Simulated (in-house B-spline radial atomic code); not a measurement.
Whole-atom quantities along the 13-electron series, configuration [Ne] 3s2 3p1. Breit and QED terms are first order and not part of the total energy; the density at the nucleus is averaged over the nuclear charge. Computed with a B-spline radial code for spherical atoms: Dirac-Hartree-Fock, average of the configuration, finite nuclei.

For ions that NIST doesn't list, the configuration is carried over from the isoelectronic series.

```json
{"ion": "Lr90+", "Z": "103", "E/Z² (Eh)": "-2.4078", "Σ<r²> (bohr²)": "0.067843", "n(0)/Z³ (bohr⁻³)": "12.126", "Lamb diamagnetic shielding (ppm)": "10915.7", "repulsion over attraction": "0.022148", "Breit energy (eV)": "1138.89", "vacuum polarisation (eV)": "-431.44", "Dirac less non-relativistic energy (Eh)": "-3730.45"}
{"ion": "Rf91+", "Z": "104", "E/Z² (Eh)": "-2.4191", "Σ<r²> (bohr²)": "0.065966", "n(0)/Z³ (bohr⁻³)": "12.817", "Lamb diamagnetic shielding (ppm)": "11137.4", "repulsion over attraction": "0.021836", "Breit energy (eV)": "1180.27", "vacuum polarisation (eV)": "-459.95", "Dirac less non-relativistic energy (Eh)": "-3914.26"}
{"ion": "Db92+", "Z": "105", "E/Z² (Eh)": "?", "Σ<r²> (bohr²)": "?", "n(0)/Z³ (bohr⁻³)": "?", "Lamb diamagnetic shielding (ppm)": "?", "repulsion over attraction": "?", "Breit energy (eV)": "?", "vacuum polarisation (eV)": "?", "Dirac less non-relativistic energy (Eh)": "?"}
{"ion": "Sg93+", "Z": "106", "E/Z² (Eh)": "-2.4426", "Σ<r²> (bohr²)": "0.062374", "n(0)/Z³ (bohr⁻³)": "14.349", "Lamb diamagnetic shielding (ppm)": "11601.7", "repulsion over attraction": "0.02122", "Breit energy (eV)": "1267.26", "vacuum polarisation (eV)": "-523.14", "Dirac less non-relativistic energy (Eh)": "-4307.16"}
{"ion": "Bh94+", "Z": "107", "E/Z² (Eh)": "-2.4547", "Σ<r²> (bohr²)": "0.060656", "n(0)/Z³ (bohr⁻³)": "15.197", "Lamb diamagnetic shielding (ppm)": "11845.1", "repulsion over attraction": "0.020916", "Breit energy (eV)": "1312.99", "vacuum polarisation (eV)": "-558.16", "Dirac less non-relativistic energy (Eh)": "-4517.07"}
{"ion": "Hs95+", "Z": "108", "E/Z² (Eh)": "-2.4673", "Σ<r²> (bohr²)": "0.058986", "n(0)/Z³ (bohr⁻³)": "16.137", "Lamb diamagnetic shielding (ppm)": "12097.1", "repulsion over attraction": "0.020614", "Breit energy (eV)": "1360.33", "vacuum polarisation (eV)": "-595.87", "Dirac less non-relativistic energy (Eh)": "-4736.8"}
{"ion": "Mt96+", "Z": "109", "E/Z² (Eh)": "-2.48", "Σ<r²> (bohr²)": "0.057366", "n(0)/Z³ (bohr⁻³)": "17.002", "Lamb diamagnetic shielding (ppm)": "12355.5", "repulsion over attraction": "0.020318", "Breit energy (eV)": "1409.15", "vacuum polarisation (eV)": "-635.51", "Dirac less non-relativistic energy (Eh)": "-4965.24"}
{"ion": "Ds97+", "Z": "110", "E/Z² (Eh)": "-2.4932", "Σ<r²> (bohr²)": "0.055791", "n(0)/Z³ (bohr⁻³)": "17.974", "Lamb diamagnetic shielding (ppm)": "12623.6", "repulsion over attraction": "0.020022", "Breit energy (eV)": "1459.74", "vacuum polarisation (eV)": "-678.27", "Dirac less non-relativistic energy (Eh)": "-5204.48"}
{"ion": "Rg98+", "Z": "111", "E/Z² (Eh)": "?", "Σ<r²> (bohr²)": "?", "n(0)/Z³ (bohr⁻³)": "?", "Lamb diamagnetic shielding (ppm)": "?", "repulsion over attraction": "?", "Breit energy (eV)": "?", "vacuum polarisation (eV)": "?", "Dirac less non-relativistic energy (Eh)": "?"}
{"ion": "Cn99+", "Z": "112", "E/Z² (Eh)": "?", "Σ<r²> (bohr²)": "?", "n(0)/Z³ (bohr⁻³)": "?", "Lamb diamagnetic shielding (ppm)": "?", "repulsion over attraction": "?", "Breit energy (eV)": "?", "vacuum polarisation (eV)": "?", "Dirac less non-relativistic energy (Eh)": "?"}
{"ion": "Fl101+", "Z": "114", "E/Z² (Eh)": "-2.5497", "Σ<r²> (bohr²)": "0.049908", "n(0)/Z³ (bohr⁻³)": "22.854", "Lamb diamagnetic shielding (ppm)": "13800.8", "repulsion over attraction": "0.018857", "Breit energy (eV)": "1681.32", "vacuum polarisation (eV)": "-884.86", "Dirac less non-relativistic energy (Eh)": "-6278.64"}
{"ion": "Mc102+", "Z": "115", "E/Z² (Eh)": "-2.565", "Σ<r²> (bohr²)": "0.048534", "n(0)/Z³ (bohr⁻³)": "24.359", "Lamb diamagnetic shielding (ppm)": "14124.8", "repulsion over attraction": "0.018569", "Breit energy (eV)": "1742.03", "vacuum polarisation (eV)": "-946.98", "Dirac less non-relativistic energy (Eh)": "-6579.56"}
{"ion": "Lv103+", "Z": "116", "E/Z² (Eh)": "-2.5806", "Σ<r²> (bohr²)": "0.047198", "n(0)/Z³ (bohr⁻³)": "25.901", "Lamb diamagnetic shielding (ppm)": "14460.7", "repulsion over attraction": "0.018284", "Breit energy (eV)": "1804.97", "vacuum polarisation (eV)": "-1013.33", "Dirac less non-relativistic energy (Eh)": "-6893.8"}
{"ion": "Ts104+", "Z": "117", "E/Z² (Eh)": "-2.5968", "Σ<r²> (bohr²)": "0.045895", "n(0)/Z³ (bohr⁻³)": "27.617", "Lamb diamagnetic shielding (ppm)": "14811.5", "repulsion over attraction": "0.017999", "Breit energy (eV)": "1870.44", "vacuum polarisation (eV)": "-1085.26", "Dirac less non-relativistic energy (Eh)": "-7223.44"}
{"ion": "Og105+", "Z": "118", "E/Z² (Eh)": "-2.6135", "Σ<r²> (bohr²)": "0.044626", "n(0)/Z³ (bohr⁻³)": "29.469", "Lamb diamagnetic shielding (ppm)": "15177.2", "repulsion over attraction": "0.017716", "Breit energy (eV)": "1938.51", "vacuum polarisation (eV)": "-1162.85", "Dirac less non-relativistic energy (Eh)": "-7568.77"}
```

Question: Fill in the row of Db92+.

Answer: E/Z² (Eh): -2.4307; Σ<r²> (bohr²): 0.064143; n(0)/Z³ (bohr⁻³): 13.557; Lamb diamagnetic shielding (ppm): 11365.9; repulsion over attraction: 0.021526; Breit energy (eV): 1223.04; vacuum polarisation (eV): -490.47; Dirac less non-relativistic energy (Eh): -4106.36.

Question: Fill in the row of Rg98+.

Answer: E/Z² (Eh): -2.5067; Σ<r²> (bohr²): 0.054258; n(0)/Z³ (bohr⁻³): 19.104; Lamb diamagnetic shielding (ppm): 12902.5; repulsion over attraction: 0.019727; Breit energy (eV): 1512.24; vacuum polarisation (eV): -724.71; Dirac less non-relativistic energy (Eh): -5455.5.

Question: Fill in the row of Cn99+.

Answer: E/Z² (Eh): -2.5207; Σ<r²> (bohr²): 0.052769; n(0)/Z³ (bohr⁻³): 20.261; Lamb diamagnetic shielding (ppm): 13190.8; repulsion over attraction: 0.019436; Breit energy (eV): 1566.57; vacuum polarisation (eV): -774.25; Dirac less non-relativistic energy (Eh): -5717.52.

Question: With what power of Z does the column «Σ<r²> (bohr²)» change over this range?

Answer: A fit of the logarithm of its size against log Z from Z = 103 to 118 has slope -3.08. Unscreened non-relativistic hydrogenic orbitals would give -2.

Time and hardware: 30 timed runs behind this needed 0.02 to 0.86 s of wall time each (median 0.18 s), on one thread (processor not recorded).
